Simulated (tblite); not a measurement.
All values are computed: GFN2-xTB (tblite) harmonic vibrations without scaling, gas phase. Against measured fundamentals such values can be off by several per cent, at times by over 20. Modes of hydrogen on boron, germanium and sulfur can be 10 to 20 % off. One conformer each. Open shells enter through the occupations alone, without spin polarisation, and single modes of such species can be off by tens of per cent. Thermal functions are those of the rigid rotor and harmonic oscillator, without mixing of conformers.

**Question.** Order these by their ideal-gas entropy at 298.15 K and 1 bar, highest first (cal/(mol K)).
A. `C[C](CF)/C(=C\F)CO` [radical]
B. `B[NH][GeH3]`
C. `CC1=C[C@H](C[NH])C1` [radical]
D. `F[CH]C[C@H]1CCSC1` [radical]
E. `C[C](C)S` [radical]
F. `C=C1C[C](N)[C@@H]1C` [radical]

**Answer.** A (101.4), D (96.3), C (89.7), F (88.1), E (79.0), B (74.0).

```json
{"SMILES": "C[C](CF)/C(=C\\F)CO", "atoms": "18", "mass (u)": "135.06", "symmetry number": "1", "modes under 300 cm⁻¹": "8", "ZPE (kcal/mol)": "86.4", "S translation (cal/(mol K))": "40.6", "S rotation": "29.3", "S vibration": "30.0", "S spin": "1.4", "S": "101.4", "Cp": "38.6"}
{"SMILES": "F[CH]C[C@H]1CCSC1", "atoms": "18", "mass (u)": "133.05", "symmetry number": "1", "modes under 300 cm⁻¹": "6", "ZPE (kcal/mol)": "91.3", "S translation (cal/(mol K))": "40.6", "S rotation": "29.2", "S vibration": "25.2", "S spin": "1.4", "S": "96.3", "Cp": "34.1"}
{"SMILES": "CC1=C[C@H](C[NH])C1", "atoms": "17", "mass (u)": "96.08", "symmetry number": "1", "modes under 300 cm⁻¹": "5", "ZPE (kcal/mol)": "89.1", "S translation (cal/(mol K))": "39.6", "S rotation": "27.5", "S vibration": "21.3", "S spin": "1.4", "S": "89.7", "Cp": "31.1"}
{"SMILES": "C=C1C[C](N)[C@@H]1C", "atoms": "17", "mass (u)": "96.08", "symmetry number": "1", "modes under 300 cm⁻¹": "6", "ZPE (kcal/mol)": "89.9", "S translation (cal/(mol K))": "39.6", "S rotation": "27.5", "S vibration": "19.6", "S spin": "1.4", "S": "88.1", "Cp": "31.8"}
{"SMILES": "C[C](C)S", "atoms": "11", "mass (u)": "75.03", "symmetry number": "1", "modes under 300 cm⁻¹": "4", "ZPE (kcal/mol)": "54.7", "S translation (cal/(mol K))": "38.9", "S rotation": "25.4", "S vibration": "13.3", "S spin": "1.4", "S": "79.0", "Cp": "22.5"}
{"SMILES": "B[NH][GeH3]", "atoms": "9", "mass (u)": "104.98", "symmetry number": "1", "modes under 300 cm⁻¹": "2", "ZPE (kcal/mol)": "36.6", "S translation (cal/(mol K))": "39.9", "S rotation": "24.0", "S vibration": "10.2", "S spin": "0.0", "S": "74.0", "Cp": "21.0"}
```

Entropies and Cp are for 298.15 K and 1 bar.

Cost: 6 timed runs behind this (GFN2-xTB harmonic vibrations; inputs of 9 to 18 atoms) took 0.14 to 0.98 s of wall time each (median 0.42 s), on one thread of various Arm Neoverse and Intel Xeon processors. The hosts were shared, so the times are rough.
